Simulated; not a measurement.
Reactions of C7H8O, SMILES `OCc1ccccc1`.

Calculated with an electronic-structure code (gas phase, PBE0-D4/def2-TZVP geometries, no zero-point term in ΔE). CBS: MP2 limit from def2 TZ/QZ plus the TZ coupled-cluster correction, frozen cores. This one scheme is used for every species. For Ge outer-core shells are correlated without core-valence functions, which leaves a few kJ/mol of doubt a bond. Scalar relativity is left out up to krypton. One conformer a species, not always the lowest.

Task: Order these by ΔE at CCSD(T)/CBS, lowest first. (Best estimate.)
A. `OCc1ccccc1` + `OBS` → `OBSCO` + benzene
B. `OCc1ccccc1` + H–F → `FCc1ccccc1` + H₂O
C. `OCc1ccccc1` + H₂S → `SCc1ccccc1` + H₂O
D. `OCc1ccccc1` + `C[SiH2][NH][GeH3]` → `C[SiH2][N]([GeH3])c1ccccc1` + CH₃OH
E. `OCc1ccccc1` + H–F → `Fc1ccccc1` + CH₃OH

Result: C (-41.6 kJ/mol), B (+0.8 kJ/mol), A (+12.3 kJ/mol), D (+21.8 kJ/mol), E (+55.6 kJ/mol).

Largest T1 diagnostic: 0.013, for `OBS`.

Wall-clock times of runs on species here: PBE0-D4/def2-TZVP vibrational analysis (10 runs), 0.8 s to 10 min each. They ran on 2 to 4 threads of various AMD EPYC, Arm Neoverse and Intel Xeon processors (where recorded), plus one NVIDIA H100 GPU for 2 of the runs. Some shared hosts and GPUs; development build.
